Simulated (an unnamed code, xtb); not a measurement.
**C2H2GaSn+: which of two structures lies lower**

Structure a: a singlet given by its coordinates. Structure b: a singlet given by its coordinates. Both are isolated ions in the gas phase, relaxed with r2SCAN-D4/def2-SVP.

a (Å):

```xyz
6

C    -2.0773   -1.3617   -0.1973
C    -1.4711   -1.1246   -1.3768
Ga   -2.2252   -3.5300   -0.6451
Sn   -2.7773   -0.5181    1.5533
H    -1.1445   -0.1268   -1.7087
H    -1.2408   -1.9143   -2.1318
```

Close contacts (Å): C1–C2 1.35, C1–Ga3 2.22, C1–Sn4 2.07, C2–H5 1.10, C2–H6 1.12.

b (Å):

```xyz
6

C    -2.3856   -0.5159    0.8221
C    -1.8451    0.4492    0.0458
Ga   -0.6575   -0.6256    1.7475
Sn    0.2373    1.3624    0.0454
H    -3.4019   -0.9261    0.7847
H    -2.4429    0.9367   -0.7530
```

Close contacts (Å): C1–C2 1.35, C1–Ga3 1.96, C2–Sn4 2.27, Ga3–Sn4 2.77, C1–H5 1.10, C2–H6 1.11.

Estimate E(b) − E(a) at the level CCSD(T)/def2-SVP + ΔMP2/def2-TZVPP.

Too close to call at this level: CCSD(T)/def2-SVP + ΔMP2/def2-TZVPP gives E(b) − E(a) = −0.82 kJ/mol.

Level by level:

```tsv
level	geometry	E(b) − E(a) (kJ/mol)	departure from the last row (kJ/mol)	job, with rough time for the two
r2SCAN-D4/def2-SVP	r2SCAN-D4/def2-SVP	−14.84	−14.02	optimisation, 1.9 min
HF/def2-SVP	r2SCAN-D4/def2-SVP	+18.54	+19.37	part of the CCSD(T) run
MP2/def2-SVP	r2SCAN-D4/def2-SVP	−10.28	−9.46	part of the CCSD(T) run
CCSD(T)/def2-SVP	r2SCAN-D4/def2-SVP	+1.68	+2.51	single point
CCSD(T)/def2-SVP + ΔMP2/def2-TZVPP	r2SCAN-D4/def2-SVP	−0.82		single point, 58 s
```

The largest departure from CCSD(T)/def2-SVP + ΔMP2/def2-TZVPP is that of HF/def2-SVP, 19.37 kJ/mol. Levels run at GFN2-xTB geometries aren't shown. The last row adds to CCSD(T) the change of the MP2 difference between the two basis sets, here −2.51 kJ/mol.

With harmonic frequencies from r2SCAN-D4/def2-SVP (ideal gas, rigid rotor, one conformer each, 600 K, 1 atm): the zero-point term adds +1.11 kJ/mol; ΔH is −1.53 and ΔG +9.23 kJ/mol.

The correlated steps freeze 15 core orbitals; the filled d shell of Ga and Sn is correlated, in a basis made for valence electrons. Atoms past krypton carry core potentials in the def2 sets and no spin–orbit term is included. Codes used: unnamed code; the last row on 1 thread of Arm Neoverse V1 on a shared host.

Run times: 14 timed runs behind this (inputs of 6 atoms), on one thread of Arm Neoverse V1. The machines were shared, so the times are rough. The unnamed code was a development build.
